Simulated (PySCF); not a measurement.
Gas-phase reaction: Ga(CH3)3 + C3H4 (allene) → GaH(CH3)2 + C4H6 (cyclic)

Method: PySCF energies plus ideal-gas RRHO corrections (1 bar). † marks an energy on the PBE0/def2-TZVP geometry and frequencies; other levels use their own. 6-31G* has spherical d functions here. All species are closed-shell singlets. B3LYP is the form with VWN-RPA correlation. Ga: all electrons, no relativistic terms. Methyl groups turn as free rotors in Ga(CH3)3, GaH(CH3)2. GaH(CH3)2: computed as isolated molecules; such fragments, hydroxides, amides, oligomers or adducts are transient or little studied in the gas. The harmonic model lacks anharmonicity and excited electronic states, which grow with temperature; levels with a mode under 35 cm⁻¹ are left out.

ΔH° and ΔS° at 298 K: B3LYP/6-31G* 23 kJ, -17 J/K; BLYP/def2-TZVP† 56 kJ, -17 J/K; HF/6-31G* 14 kJ, -16 J/K; M06-2X/def2-TZVP† 34 kJ, -17 J/K.

With the heat capacities included, give log10 K (1 bar) at 500, 800, 1000, 1600, 1800 K from B3LYP/6-31G*, BLYP/def2-TZVP†, HF/6-31G*, M06-2X/def2-TZVP†.


| T (K) | B3LYP/6-31G* | BLYP/def2-TZVP† | HF/6-31G* | M06-2X/def2-TZVP† |
|---|---|---|---|---|
| 500 | -3.4 | -6.9 | -2.4 | -4.5 |
| 800 | -2.6 | -4.8 | -2.0 | -3.3 |
| 1000 | -2.3 | -4.1 | -1.8 | -2.9 |
| 1600 | -1.9 | -3.0 | -1.6 | -2.3 |
| 1800 | -1.8 | -2.8 | -1.6 | -2.2 |
